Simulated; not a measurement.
Ideal-gas functions of CH4AlBrO, SMILES `C[O][AlH][Br]` at 400 K and 1 bar, from a frequency run at PBE0-D4/def2-TZVP.

Molar mass 138.93 g/mol, point group Cs (symmetry number 1), electronic degeneracy 1, moments of inertia 61.809, 311.076, 369.722 u Å². Harmonic wavenumbers (cm⁻¹, unscaled): 83, 86, 155, 249, 406, 461, 630, 747, 1181, 1191, 1232, 1485, 1495, 1500, 2007, 3017, 3085, 3093.

Use S(trans) = R[1.5 ln M + 2.5 ln T − 1.1517]; rotational temperatures θ = 24.2544 K / I; S(rot) = R[ln(√π/σ · √(T³/θAθBθC)) + 1.5]; for each mode x = 1.438777 ν̃/T, S = R[x/(eˣ − 1) − ln(1 − e⁻ˣ)] and H = RT x/(eˣ − 1); 1 cm⁻¹ = 0.0119627 kJ/mol; R = 8.31446 J/(mol·K).

Task: By hand: the entropy, in J/(mol·K).

Result: Translation 176.5. Rotation: θ = 0.3924, 0.078, 0.0656 K, giving 117.8. Vibration, mode by mode: 18.40, 18.10, 13.28, 9.50, 5.87, 5.00, 3.09, 2.22, 0.63, 0.61, 0.54, 0.25, 0.25, 0.24, 0.05, 0.00, 0.00, 0.00, in all 78.0. Electronic 0.0. Sum 372.3 J/(mol·K).

Task: By hand: H − E and G − E in kJ/mol, counted from the electronic energy.

Result: Zero-point energy ½ × 22103 × 0.0119627 = 132.2; thermal vibration 15.4; translation, rotation and pV give 4 RT = 13.3. H − E = 160.9 kJ/mol, and G − E = 160.9 − 400 × 372.3/1000 = 12.0 kJ/mol.

Vibration gives 21 % of the entropy, 36.5 J/(mol·K) of it from the modes under 150 cm⁻¹: soft modes count most, and the harmonic formula is weakest for them. The sum counts one conformer and one mirror image; others add a mixing term.

Wall-clock times of runs on this molecule (8 atoms): PBE0-D4/def2-TZVP relaxation, 19 s; PBE0-D4/def2-TZVP vibrational analysis, 93 s. They ran on 4 threads of Arm Neoverse V2. The hosts were shared, and the program was a development build.
